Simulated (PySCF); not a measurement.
C6H10N (doublet state).
Z-matrix (Å and degrees, GFN2-xTB geometry), rows numbered from 1:
```
C 
C   1  1.5260
N   2  1.4541  1  109.08
C   2  1.5418  1  110.69  3  -125.05
C   4  1.4958  2  111.12  1  -179.52
C   5  1.4686  4  129.87  2    61.04
C   6  1.3223  5   63.48  4   115.08
H   1  1.0885  2  110.29  3    65.96
H   1  1.0871  2  110.66  3  -173.76
H   1  1.0865  2  109.62  3   -53.40
H   2  1.0976  1  109.02  3   115.90
H   3  1.0154  2  109.33  1  -178.23
H   3  1.0159  2  109.60  1   -60.91
H   4  1.0957  2  109.06  1    60.00
H   4  1.1001  2  109.59  1   -57.00
H   6  1.0640  5  148.65  7  -177.18
H   7  1.0634  5  148.77  6   175.62
```

The hyperfine couplings belong to this conformer and change with its torsions.

As a line formula: `[C@@H](N)(C[C]1C=C1)C` [radical].

Method used: UKS B3LYP, pcH-1 on C H N, non-relativistic, mean-field spin-orbit, GIAO (PySCF 2.14.0). Geometry: GFN2-xTB, one conformer, isolated molecule. The geometry wasn't refined by DFT: couplings that depend on bond lengths, twists or pyramidal angles can differ widely from those at the functional's own minimum. Stability of the SCF solution: not tested.

(1) Break the g tensor into its mass correction, gauge correction and orbital-Zeeman/spin–orbit terms.

(2) How much does each term add to the isotropic shift?

(3) What are the electron Larmor frequencies g μB B/h along the three axes at 330 mT?

(4) At 9.783 GHz, how far is the centre of the isotropic spectrum from where a free electron (g = 2.002319) resonates?

(5) In a frozen sample, at which fields do the three g values resonate at 9.5, 34, 94 and 263 GHz (hyperfine left aside), and which band first spreads them over more than twice a line width of 0.3 mT?

Results:

(1) 
```
                    Δg (ppm)     1     2     3
relativistic mass correction  -158  -158  -158
            gauge correction    -1    27    -1
   orbital Zeeman/spin–orbit   -20   354   918
                       total  -179   223   760
```

So g = 2.00214, 2.00254, 2.00308 and g_iso = 2.00259; the tensor is rhombic: the two nearest values differ by 43 % of g3 − g1. Axes: g2 points within 4° of the C4–C5 bond.

(2) The orbital-Zeeman/spin–orbit term 417, the mass correction -158 and the gauge correction 8 ppm, for a total of 268 ppm. The orbital-Zeeman/spin–orbit term is the largest in size. The mass correction is the same along every axis, so the anisotropy comes from the other two: their spans along these axes are 28 (gauge) and 938 ppm (orbital Zeeman/spin–orbit).

(3) 9.2474, 9.2493, 9.2517 GHz for g1, g2 and g3, a range of 4.3 MHz.

(4) B = hν/(g μB) with μB/h = 13.99624 MHz/mT gives 349.08 mT for the free electron and 349.04 mT at g_iso, 0.05 mT lower.

(5) 
| band | GHz | B(g3) mT | B(g2) mT | B(g1) mT | spread mT |
| --- | --- | --- | --- | --- | --- |
| X | 9.5 | 338.86 | 338.95 | 339.01 | 0.16 |
| Q | 34.0 | 1212.74 | 1213.07 | 1213.31 | 0.57 |
| W | 94.0 | 3352.88 | 3353.78 | 3354.45 | 1.57 |
| J | 263.0 | 9380.94 | 9383.45 | 9385.33 | 4.40 |

The spread grows in proportion to the frequency. W band is the first where it exceeds 0.6 mT.

Largest spin populations (Mulliken): C5 (+0.79), C7 (+0.09) and C6 (+0.07). C5 is the only atom above +0.15. The angles at C5 add up to 313.3°, so it is pyramidal.

The HOMO–LUMO gaps are 3.75 eV among the α and 5.36 eV among the β orbitals.

Timing: the PySCF run behind this (17 atoms in its input) needed 77 s (wall time) on one thread of Arm Neoverse V1, with a peak memory of 0.97 GiB. The host was shared with other jobs, which can slow a run.
